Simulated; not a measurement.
Reactions of CH3ClO2Si (`O=C[SiH](O)Cl`).

Program: an electronic-structure code. Geometries: PBE0-D4/def2-TZVP. ΔE: electronic, gas phase. CCSD(T)/CBS is the MP2 limit (def2-TZVPP, def2-QZVPP) plus CCSD(T) − MP2 in def2-TZVPP, frozen cores. This one scheme is used for every species. DFT in def2-TZVPP. def2 core potentials past Kr. For Ga, Ge, Sn outer-core shells are correlated without core-valence functions, which leaves a few kJ/mol of doubt a bond. Scalar relativity is left out up to krypton. Each species was taken in one conformer, which may not be the lowest.

```json
{"reaction": "`O=C[SiH](O)Cl` → `O=CO` + `[SiH]Cl`", "B2PLYP (kJ/mol)": "236"}
{"reaction": "`O=C[SiH](O)Cl` + H₂S → `O=C[SiH](O)S` + HCl", "B2PLYP (kJ/mol)": "40"}
{"reaction": "`O=C[SiH](O)Cl` + `CF` → `O=C[SiH](O)CF` + HCl", "B2PLYP (kJ/mol)": "126"}
{"reaction": "`O=C[SiH](O)Cl` + `S[SiH2][SnH3]` → `O=C[SiH](O)S` + `Cl[SiH2][SnH3]`", "B2PLYP (kJ/mol)": "4"}
{"reaction": "`O=C[SiH](O)Cl` → `O[Si@@H]1O[C@@H]1Cl`", "B2PLYP (kJ/mol)": "114"}
{"reaction": "`O=C[SiH](O)Cl` + H₂O → `O=C[SiH](O)O` + HCl", "B2PLYP (kJ/mol)": "-7"}
{"reaction": "`O=C[SiH](O)Cl` + `O[SiH](F)[NH][GeH3]` → `O[Si@H](F)N[Si@H](O)Cl` + `O=[CH][GeH3]`", "B2PLYP (kJ/mol)": "-65"}
{"reaction": "`O=C[SiH](O)Cl` + `O[SiH2][GaH][SiH3]` → `O=C[SiH]([SiH3])Cl` + `O[SiH2][GaH][OH]`", "B2PLYP (kJ/mol)": "44"}
{"reaction": "`O=C[SiH](O)Cl` + HCl → `O[SiH](Cl)Cl` + `C=O`", "B2PLYP (kJ/mol)": "-119"}
{"reaction": "`O=C[SiH](O)Cl` + CH₄ → `C[SiH](O)C=O` + HCl", "B2PLYP (kJ/mol)": "109"}
```

Question: Give the CCSD(T)/CBS values in the same order. (An estimate is asked.)

Answer: the program gave: 251, 38, 124, 4, 109, -2, -64, 45, -118, 106 kJ/mol.

Largest T1 diagnostic: 0.016, for `O=CO`.

Wall-clock times of runs on species here (2 to 12 atoms): PBE0-D4/def2-TZVPP single point (23 runs), 0.2 to 8.5 s each on 2 to 4 threads, plus one NVIDIA H100 GPU for one of the runs; PBE0-D4/def2-TZVP vibrational analysis (17 runs), 0.8 s to 3.1 min each on 2 to 4 threads, plus one NVIDIA H100 GPU for 2 of the runs. They ran on various AMD EPYC, Arm Neoverse and Intel Xeon processors (where recorded). Some hosts and some GPUs were shared, and the program was a development build.
